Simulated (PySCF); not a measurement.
**CH5Cl2FGeSi**

CH5Cl2FGeSi is a small molecule, neutral, singlet. The structure, one conformer, was relaxed in the gas phase by PBE0-D3(BJ)/def2-SVP. No frequency run checks that it is a minimum.

SMILES: [F][Ge]([Cl])([Cl])[CH2][SiH3]

Coordinates in Å:
```
Ge1    -0.317    1.388   -0.592
C2     -0.449   -0.034    0.690
Si3     0.593   -1.552    0.235
F4     -0.297    0.708   -2.184
Cl5    -1.957    2.756   -0.552
Cl6     1.506    2.484   -0.400
H7     -1.513   -0.310    0.772
H8     -0.128    0.374    1.661
H9      0.643   -2.466    1.415
H10    -0.023   -2.260   -0.921
H11     1.975   -1.115   -0.115
```

Shieldings: GIAO PBE0/pcSseg-1. Shifts are against computed references at the same level: C TMS (σ 184.4 ppm), H TMS (σ 31.27 ppm), Si TMS (σ 352.0 ppm). Core levels by delta-SCF with SCAN, pcX-2 on the ionised atom and pcseg-1 elsewhere, spin-free X2C (2p3/2 is the spin-free 2p value less a third of a first-order spin-orbit splitting); from the vacuum level, for chosen atoms.

(1) Give the NMR and core-level values of the distinct atoms.

(2) By CAM-B3LYP/def2-SVPD (TDDFT singlets, Tamm-Dancoff triplets, ionisation by delta-SCF), where does absorption start, and what does vertical ionisation take?

Results:

(1) 
```tsv
atoms	bonded to	σ (ppm)	δ (ppm)	core level (eV)
Ge1	1 C + 2 Cl + 1 F	1195.5	-	-
C2	1 Ge + 1 Si + 2 H	177.2	7.2	1s 291.09
Si3	1 C + 3 H	422.2	-70.2	2p3/2 107.31
F4	1 Ge	292.8	-	1s 691.74
Cl5	1 Ge	809.8	-	2p3/2 206.13
Cl6	1 Ge	827.5	-	2p3/2 206.17
H7	1 C	30.35	0.91	-
H8	1 C	30.42	0.85	-
H9 H10 H11	1 Si	27.12	4.15	-
```

Values are those of this one static structure, with the three H of a rotating XH3 group averaged; atoms that internal rotation interchanges would show their mean in an NMR spectrum.

(2) The lowest singlet lies at 7.02 eV (f 0.031), the strongest of the first 6 at 8.19 eV (f 0.098), the lowest triplet at 6.45 eV; vertical ionisation takes 11.40 eV.

Shieldings and excitations lack spin-orbit coupling, which matters at and next to atoms heavier than Zn.

Cost: 3 timed runs behind this (inputs of 11 atoms) took 19 s to 4.3 min of wall time each, on one thread of Arm Neoverse V2. Of these: PBE0/pcSseg-1 NMR shielding, 19 s; TDDFT CAM-B3LYP/def2-SVPD, 4.3 min. The times give a sense of scale, and aren't a controlled comparison. The hosts were shared with other jobs, which can slow a run.
